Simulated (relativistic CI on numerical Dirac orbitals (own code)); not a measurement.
Magnetism of Es4+, 5f9, in a crystal field

Calculated by Dirac-Coulomb-Breit CI, separate exchange-only KLI orbitals for each configuration, a model potential for QED, one configuration in a parametric crystal field, unscaled Slater integrals (own radial code).

Field parameters in Wybourne normalisation; cubic f-shell fields have B⁴₄ = √(5/14) B⁴₀ and B⁶₄ = −√(7/2) B⁶₀. The field is a parameter set, without covalency.

S is read from ⟨S²⟩ = S(S + 1).

Powder χT (cm³ K mol⁻¹) by Van Vleck's formula, with temperature-independent terms:

| Field | 2 K | 5 K | 10 K | 20 K | 50 K | 100 K | 200 K | 300 K |
| --- | --- | --- | --- | --- | --- | --- | --- | --- |
| Oh, B40 = 7690, B60 = 1840 cm⁻¹ | 4.03 | 4.27 | 4.66 | 5.46 | 7.77 | 10.2 | 11.7 | 12.2 |
| Oh, B40 = -9630, B60 = -890 cm⁻¹ | 9.14 | 9.17 | 9.23 | 9.34 | 9.68 | 10.2 | 11.2 | 11.7 |

Q: For Oh, B40 = 7690, B60 = 1840 cm⁻¹: what effective moment follows at 300 K?

A: μ_eff = √(8χT) = 9.87 μB. The LS value g√(J(J + 1)) of the free ion's ⁶H°15/2 level is 10.65 μB. The level holds only 74 % of that term, so intermediate coupling accounts for much of any difference.
